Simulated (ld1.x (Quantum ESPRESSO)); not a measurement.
Logarithmic derivatives: astatine, TM

* Element: astatine
* Generator: ld1.x (Quantum ESPRESSO) 7.5
* Type: norm-conserving Troullier–Martins (Kleinman–Bylander form)
* Functional: PBE
* Relativity: scalar-relativistic
* Frozen core: [Xe] 4f14 5d10
* Valence charge: 7
* Reference configuration: 6s2 6p4 (charge +1)
* Partial waves: 6s (bound): rc 1.70 bohr; 6p (bound): rc 2.25 bohr
* Local potential: all-electron potential smoothed inside 2.05 bohr (lloc = -1)
* Core correction: a·sin(br)/r model core inside 1.70 bohr

The phase is arctan(r·u′/u) with u = r·R(r), unwrapped; energies in Ry, scanned from -4 to 5 Ry. A pole is an energy at which the radial function vanishes at the test radius. The pseudo phase is shifted by a multiple of π to meet the all-electron one at the reference energy, and phase errors are pseudo minus all-electron; the curves can meet again beyond the range given. Levels narrower than the energy grid can be missing from the lists of poles.

| channel | radius (bohr) | reference energy (Ry) | poles, all-electron | poles, pseudo | unbroken range about the reference energy with phases within 0.05 rad | phase error 1 Ry above the reference energy (rad) |
| --- | --- | --- | --- | --- | --- | --- |
| s | 2.46 | -2.05 | -0.90 | -1.03, -0.36 | below -0.8 | -0.021 |
| p | 2.46 | -1.06 | 1.11 | 0.83, 3.56 | below 1.2 | -0.011 |

Note: ghost state, extra bound levels that the all-electron valence spectrum of the same l lacks: d at -13.0 eV. A true bound ghost makes a file unfit for plane-wave use.

Phases in the s channel:

| E (Ry) | all-electron | pseudo |
| --- | --- | --- |
| -4.00 | 1.224 | 1.222 |
| -3.52 | 1.131 | 1.127 |
| -3.04 | 0.913 | 0.906 |
| -2.56 | 0.132 | 0.121 |
| -2.08 | -1.054 | -1.054 |
| -1.60 | -1.402 | -1.405 |
| -1.12 | -1.534 | -1.550 |
| -0.64 | -1.607 | -2.074 |
| -0.16 | -1.660 | -4.756 |
| 0.32 | -1.706 | -4.815 |
| 0.80 | -1.753 | -4.862 |
| 1.28 | -1.807 | -4.910 |
| 1.76 | -1.879 | -4.970 |
| 2.24 | -1.990 | -5.055 |
| 2.72 | -2.193 | -5.196 |
| 3.20 | -2.645 | -5.485 |
| 3.68 | -3.477 | -6.156 |
| 4.16 | -4.062 | -6.978 |
| 4.64 | -4.317 | -7.370 |

Run time: the calculation behind this took 4 s of wall time on one thread (processor not recorded).
